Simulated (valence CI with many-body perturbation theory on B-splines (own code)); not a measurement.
# Ra⁸⁰⁺: electric-dipole lines

Method: valence CI with perturbative core correlation (CI+MBPT): six valence electrons over a frozen Dirac-Fock core [He], a basis of 9 s, 9 p, 8 d, 6 f, 3 g, 1 h functions for each j, with the one-electron correlation potential Σ1, the two-electron term Σ2, the three-electron term Σ3, Breit, model QED; selected CI, second order for the rest, scaled by the run's own slope (own B-spline code, finite nucleus).

The last digits are not significant, and no measured levels were compared; by estimate large intervals hold to a few tenths of a per cent, small ones and those within an open d or f shell to about a per cent. Among the levels kept, up to 1900 cm⁻¹ of a level comes from second order outside the variational space, and about a tenth of that is noise between levels of different J, which matters for small intervals.

Lines 101 to 150 of 229 in falling wavelength, among levels below 16230 eV, chosen from the strongest by gf and those to the six lowest levels. Wavelengths and rates use the calculated energies. Electric multipoles are in the length gauge with retardation, E1 and E2 with the static RPA response of the core. Weak lines are less certain than strong ones. Lines between different terms over intervals too small for the method are left out, as are lines whose strength nearly cancels. The highest levels of a list are the least certain.

Levels are named by their leading jj configuration (3d3/2^4 stands for four electrons in 3d with j = 3/2), which in mixed levels can hold well under half, so a name can repeat and another be missing. Letters in brackets count levels of one name in rising energy.

| λ vac (Å) | Upper | Lower | A (s⁻¹) | S (a.u.) |
| --- | --- | --- | --- | --- |
| 9.592 | (2s^2 2p1/2^2 2p3/2 3d5/2) J=2 | (2s^2 2p1/2^2 2p3/2 3p1/2) J=1 | 6.57e+09 | 1.43e-05 |
| 9.463 | (2s^2 2p1/2^2 2p3/2 3d5/2) J=3 | (2s^2 2p1/2^2 2p3/2 3p1/2) J=2 | 3.33e+10 | 9.74e-05 |
| 6.445 | (2s^2 2p1/2 2p3/2^2 3p1/2) J=2 [b] | (2s^2 2p1/2^2 2p3/2 3d5/2) J=3 | 1.23e+10 | 8.11e-06 |
| 5.993 | (2s^2 2p1/2 2p3/2^2 3s) J=3 | (2s^2 2p1/2^2 2p3/2 3p3/2) J=2 | 2.01e+10 | 1.50e-05 |
| 4.795 | (2s^2 2p3/2^4) J=0 | (2s 2p1/2^2 2p3/2^3) J=1 | 4.16e+11 | 2.26e-05 |
| 4.091 | (2s^2 2p1/2 2p3/2^2 3s) J=2 [b] | (2s^2 2p1/2^2 2p3/2 3p1/2) J=2 | 2.85e+10 | 4.82e-06 |
| 3.730 | (2s^2 2p1/2 2p3/2^2 3p1/2) J=2 [a] | (2s^2 2p1/2^2 2p3/2 3s) J=2 | 4.86e+10 | 6.22e-06 |
| 3.662 | (2s^2 2p1/2 2p3/2^2 3p1/2) J=2 [b] | (2s^2 2p1/2^2 2p3/2 3s) J=1 | 2.69e+11 | 3.26e-05 |
| 3.649 | (2s^2 2p1/2 2p3/2^2 3p1/2) J=2 [b] | (2s^2 2p1/2^2 2p3/2 3s) J=2 | 1.47e+11 | 1.76e-05 |
| 3.578 | (2s^2 2p1/2 2p3/2^2 3p1/2) J=0 | (2s^2 2p1/2^2 2p3/2 3s) J=1 | 5.53e+11 | 1.25e-05 |
| 3.420 | (2s 2p1/2^2 2p3/2^2 3s) J=3 | (2s^2 2p1/2^2 2p3/2 3s) J=2 | 1.80e+13 | 2.48e-03 |
| 3.413 | (2s 2p1/2^2 2p3/2^2 3p1/2) J=3 | (2s^2 2p1/2^2 2p3/2 3p1/2) J=2 | 1.75e+13 | 2.41e-03 |
| 3.413 | (2s 2p1/2^2 2p3/2^2 3p1/2) J=2 [a] | (2s^2 2p1/2^2 2p3/2 3p1/2) J=2 | 2.01e+12 | 1.97e-04 |
| 3.412 | (2s 2p1/2^2 2p3/2^2 3p1/2) J=2 [a] | (2s^2 2p1/2^2 2p3/2 3p1/2) J=1 | 1.58e+13 | 1.55e-03 |
| 3.394 | (2s 2p1/2^2 2p3/2^2 3s) J=2 [a] | (2s^2 2p1/2^2 2p3/2 3s) J=1 | 1.03e+13 | 9.95e-04 |
| 3.384 | (2s 2p1/2^2 2p3/2^2 3s) J=2 [a] | (2s^2 2p1/2^2 2p3/2 3s) J=2 | 1.05e+13 | 1.01e-03 |
| 3.340 | (2s 2p1/2^2 2p3/2^3) J=2 | (2s^2 2p1/2^2 2p3/2^2) J=2 | 5.67e+13 | 5.21e-03 |
| 3.323 | (2s 2p1/2 2p3/2^4) J=0 | (2s^2 2p1/2 2p3/2^3) J=1 | 1.14e+14 | 2.06e-03 |
| 3.313 | (2s 2p1/2^2 2p3/2^3) J=1 | (2s^2 2p1/2^2 2p3/2^2) J=0 | 3.68e+13 | 1.98e-03 |
| 3.302 | (2s 2p1/2 2p3/2^4) J=1 | (2s^2 2p1/2 2p3/2^3) J=2 | 9.98e+13 | 5.32e-03 |
| 3.301 | (2s 2p1/2^2 2p3/2^2 3s) J=1 [a] | (2s^2 2p1/2^2 2p3/2 3s) J=1 | 8.64e+12 | 4.60e-04 |
| 3.299 | (2p1/2^2 2p3/2^4) J=0 | (2s 2p1/2^2 2p3/2^3) J=1 | 2.29e+14 | 4.05e-03 |
| 3.293 | (2s 2p1/2^2 2p3/2^2 3s) J=1 [b] | (2s^2 2p1/2^2 2p3/2 3s) J=1 | 9.99e+13 | 5.28e-03 |
| 3.291 | (2s 2p1/2^2 2p3/2^2 3s) J=1 [a] | (2s^2 2p1/2^2 2p3/2 3s) J=2 | 5.30e+13 | 2.80e-03 |
| 3.290 | (2s 2p1/2^2 2p3/2^2 3p1/2) J=1 [a] | (2s^2 2p1/2^2 2p3/2 3p1/2) J=2 | 5.32e+13 | 2.80e-03 |
| 3.289 | (2s 2p1/2^2 2p3/2^2 3p1/2) J=1 [a] | (2s^2 2p1/2^2 2p3/2 3p1/2) J=1 | 7.90e+12 | 4.16e-04 |
| 3.289 | (2s 2p1/2^2 2p3/2^2 3p1/2) J=1 [b] | (2s^2 2p1/2^2 2p3/2 3p1/2) J=2 | 1.78e+13 | 9.36e-04 |
| 3.288 | (2s 2p1/2^2 2p3/2^2 3p1/2) J=1 [b] | (2s^2 2p1/2^2 2p3/2 3p1/2) J=1 | 9.89e+13 | 5.21e-03 |
| 3.288 | (2s 2p1/2^2 2p3/2^2 3p1/2) J=0 | (2s^2 2p1/2^2 2p3/2 3p1/2) J=1 | 6.04e+13 | 1.06e-03 |
| 3.288 | (2s 2p1/2^2 2p3/2^2 3p1/2) J=2 [b] | (2s^2 2p1/2^2 2p3/2 3p1/2) J=2 | 1.04e+14 | 9.16e-03 |
| 3.287 | (2s 2p1/2^2 2p3/2^2 3p1/2) J=2 [b] | (2s^2 2p1/2^2 2p3/2 3p1/2) J=1 | 1.15e+13 | 1.01e-03 |
| 3.286 | (2s 2p1/2 2p3/2^4) J=1 | (2s^2 2p1/2 2p3/2^3) J=1 | 1.89e+13 | 9.96e-04 |
| 3.285 | (2s 2p1/2^2 2p3/2^2 3s) J=2 [b] | (2s^2 2p1/2^2 2p3/2 3s) J=1 | 1.57e+13 | 1.37e-03 |
| 3.283 | (2s 2p1/2^2 2p3/2^2 3s) J=1 [b] | (2s^2 2p1/2^2 2p3/2 3s) J=2 | 1.77e+13 | 9.28e-04 |
| 3.275 | (2s 2p1/2^2 2p3/2^2 3s) J=2 [b] | (2s^2 2p1/2^2 2p3/2 3s) J=2 | 9.54e+13 | 8.27e-03 |
| 3.259 | (2s 2p1/2^2 2p3/2^2 3s) J=0 | (2s^2 2p1/2^2 2p3/2 3s) J=1 | 5.77e+13 | 9.86e-04 |
| 3.244 | (2s 2p1/2^2 2p3/2^3) J=1 | (2s^2 2p1/2^2 2p3/2^2) J=2 | 1.02e+14 | 5.14e-03 |
| 1.806 | (2s 2p1/2 2p3/2^4) J=1 | (2s^2 2p1/2^2 2p3/2^2) J=0 | 1.15e+09 | 1.00e-08 |
| 1.785 | (2s 2p1/2 2p3/2^4) J=1 | (2s^2 2p1/2^2 2p3/2^2) J=2 | 1.85e+11 | 1.56e-06 |
| 1.450 | (2s^2 2p1/2^2 2p3/2 3p1/2) J=1 | (2s 2p1/2^2 2p3/2^3) J=1 | 1.05e+10 | 4.75e-08 |
| 1.450 | (2s^2 2p1/2^2 2p3/2 3p1/2) J=2 | (2s 2p1/2^2 2p3/2^3) J=1 | 3.24e+10 | 2.44e-07 |
| 1.432 | (2s^2 2p1/2^2 2p3/2 3p1/2) J=1 | (2s 2p1/2^2 2p3/2^3) J=2 | 5.26e+10 | 2.28e-07 |
| 1.432 | (2s^2 2p1/2^2 2p3/2 3p1/2) J=2 | (2s 2p1/2^2 2p3/2^3) J=2 | 3.17e+09 | 2.30e-08 |
| 1.375 | (2s^2 2p1/2^2 2p3/2 3s) J=2 | (2s^2 2p1/2 2p3/2^3) J=2 | 6.13e+09 | 3.93e-08 |
| 1.373 | (2s^2 2p1/2^2 2p3/2 3s) J=1 | (2s^2 2p1/2 2p3/2^3) J=2 | 2.63e+09 | 1.01e-08 |
| 1.372 | (2s^2 2p1/2^2 2p3/2 3s) J=2 | (2s^2 2p1/2 2p3/2^3) J=1 | 1.17e+09 | 7.49e-09 |
| 1.371 | (2s^2 2p1/2^2 2p3/2 3s) J=1 | (2s^2 2p1/2 2p3/2^3) J=1 | 9.83e+09 | 3.75e-08 |
| 1.310 | (2s^2 2p1/2^2 2p3/2 3p3/2) J=1 | (2s 2p1/2^2 2p3/2^3) J=1 | 7.08e+09 | 2.36e-08 |
| 1.305 | (2s^2 2p1/2^2 2p3/2 3p3/2) J=2 | (2s 2p1/2^2 2p3/2^3) J=1 | 3.06e+09 | 1.68e-08 |
| 1.300 | (2s^2 2p1/2^2 2p3/2 3p3/2) J=0 | (2s 2p1/2^2 2p3/2^3) J=1 | 3.98e+11 | 4.32e-07 |

Timing: the calculation behind this needed 4.8 min on one thread of Intel Xeon at 2.3 GHz. The host was shared, so the time is rough.
